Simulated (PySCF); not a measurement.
Intended: PbS, singlet, geometry from GFN2-xTB (such geometries of metal compounds can be far from the true shape) (core potentials on Pb), HF/def2-SVP (PySCF).

PySCF was given this input:
```python
from pyscf import gto, scf

mol = gto.M(
    atom='''
Pb   -0.000000   -0.000000   -0.376514
S     0.000000    0.000000    1.929635
''',
    basis='def2-svp',
    ecp={'Pb': 'def2-svp'},
    charge=0,
    spin=0,
    verbose=4,
)

mf = scf.RHF(mol)
mf.kernel
print('E =', mf.e_tot)
```

The log (banner, timings and long lists left out):

```
PySCF version 2.14.0

[INPUT] verbose = 4
[INPUT] num. atoms = 2
[INPUT] num. electrons = 38
[INPUT] charge = 0
[INPUT] spin (= nelec alpha-beta = 2S) = 0
[INPUT] symmetry False subgroup None
[INPUT] Mole.unit = angstrom
[INPUT] Symbol           X                Y                Z      unit          X                Y                Z       unit  Magmom
[INPUT]  1 Pb     0.000000000000   0.000000000000  -0.376514000000 AA    0.000000000000   0.000000000000  -0.711508342064 Bohr   0.0
[INPUT]  2 S      0.000000000000   0.000000000000   1.929635000000 AA    0.000000000000   0.000000000000   3.646481670375 Bohr   0.0

nuclear repulsion = 80.7711809791302
number of shells = 18
number of NR pGTOs = 97
number of NR cGTOs = 44
basis = def2-svp
ecp = {'Pb': 'def2-svp'}
E = 0
```

Question: Why isn't this the intended calculation, and what should change?

Answer: mf.kernel was named but not called. No SCF is run; the script ends without an error and prints an energy of 0. Mend: mf.kernel().
```diff
 mf = scf.RHF(mol)
-mf.kernel
-print('E =', mf.e_tot)
+mf.kernel()
+mf.analyze()
```
The mended run converges to -589.26940 Eh.
